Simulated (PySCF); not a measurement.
C₄H₄BNO, SMILES B1(O)CC=C1C#N. Heavy atoms are numbered as in [N:1]#[C:2][C:3]1=[CH:4][CH2:5][B:6]1[OH:7]. Hydrogens are named by the atom that carries them.

Geometry optimised at PBE0-D3(BJ)/def2-SVP. The structure was generated by enumeration, and PubChem lists no compound with its InChIKey, so it may never have been made. Other conformers were not sampled.

Computed with PBE/def2-TZVP (PySCF).

Atomic charges (e), one atom of each kind:

| atom | meta-Löwdin | IAO |
|---|---|---|
| N1 | -0.21 | -0.24 |
| C2 | 0.10 | 0.14 |
| C3 | -0.15 | -0.19 |
| C4 (CH) | 0.00 | -0.03 |
| C5 (CH2) | -0.36 | -0.46 |
| B6 | 0.31 | 0.39 |
| O7 (OH) | -0.43 | -0.46 |
| H on C4 | 0.13 | 0.16 |
| H on C5 | 0.13 | 0.15 |
| H on O7 | 0.36 | 0.38 |

Computed Mayer and Wiberg (Löwdin basis) orders of the bonds:
```json
[
 {"bond": "N1–C2", "Mayer": "3.09", "Wiberg": "3.24"},
 {"bond": "C2–C3", "Mayer": "1.07", "Wiberg": "1.32"},
 {"bond": "C3–C4", "Mayer": "1.61", "Wiberg": "1.67"},
 {"bond": "C4–C5", "Mayer": "1.00", "Wiberg": "1.17"},
 {"bond": "C3–B6", "Mayer": "1.02", "Wiberg": "1.07"},
 {"bond": "C5–B6", "Mayer": "0.95", "Wiberg": "1.12"},
 {"bond": "B6–O7", "Mayer": "1.48", "Wiberg": "2.10"}
]
```
